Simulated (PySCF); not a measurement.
C5H9NO, singlet, at a GFN2-xTB geometry. Base run: B3LYP/STO-3G (PySCF).

The PySCF input:
```python
from pyscf import gto, scf, dft

mol = gto.Mole()
mol.atom = '''
    C     2.10718030   -0.10566990    0.05077275
    N     0.69270521    0.08905907   -0.09332066
    C     0.14997135    0.98033666   -1.08972839
    C    -1.32752946    1.09849129   -0.69883366
    C    -1.60250964   -0.19679329    0.06324944
    C    -0.23541035   -0.62430679    0.57963264
    O    -0.00257823   -1.45674522    1.42691988
    H     2.59806457    0.83177957    0.32361649
    H     2.54565104   -0.47833752   -0.87929269
    H     2.25899065   -0.83912003    0.84118692
    H     0.27013507    0.54960589   -2.09371243
    H     0.67024368    1.94223616   -1.06616009
    H    -1.46840915    1.95525366   -0.03929380
    H    -1.97158737    1.22354647   -1.56688659
    H    -2.30886961   -0.08111558    0.88246881
    H    -1.97274293   -0.98564829   -0.59459778
'''
mol.basis = 'sto-3g'
mol.verbose = 5
mol.build()

mf = dft.RKS(mol)
mf.xc = 'b3lyp'
mf.kernel()
```

Variants of this job, named by their change:

```
change                                                                                                                  ΔE vs base (mEh)  fitting functions  dipole (D)
----------------------------------------------------------------------------------------------------------------------  ----------------  -----------------  ----------
base                                                                                                                               0.000                  -        2.65
auxbasis = def2-svp-ri                                                                                                           -19.575                462        2.65
auxbasis = cc-pvqz-jkfit                                                                                                             [?]                [?]        2.65
exchange = seminumerical (SGX) (with mf = sgx.sgx_fit(mf, auxbasis='def2-universal-jfit'); with mf.with_df.dfj = True)            -3.464                442        2.65
auxbasis = cc-pvtz-jkfit                                                                                                             [?]                [?]        2.65
only_dfj = on; auxbasis = def2-universal-jfit                                                                                     -3.459                442        2.65
auxbasis = even-tempered beta=2.0                                                                                                 -8.005                395        2.66
auxbasis = def2-tzvp-ri                                                                                                           -1.648                667        2.65
auxbasis = cc-pvtz-ri                                                                                                             -1.844                837        2.65
auxbasis = def2-universal-jfit                                                                                                       [?]                442        2.65
```

Fill in the missing entries.


- auxbasis = cc-pvqz-jkfit, ΔE vs base (mEh): -0.189
- auxbasis = cc-pvqz-jkfit, fitting functions: 1201
- auxbasis = cc-pvtz-jkfit, ΔE vs base (mEh): -0.282
- auxbasis = cc-pvtz-jkfit, fitting functions: 823
- auxbasis = def2-universal-jfit, ΔE vs base (mEh): -2.069

A fitting set is made for a task (jfit for Coulomb, jkfit for Coulomb and exchange, ri for correlation) and for a family of orbital bases.
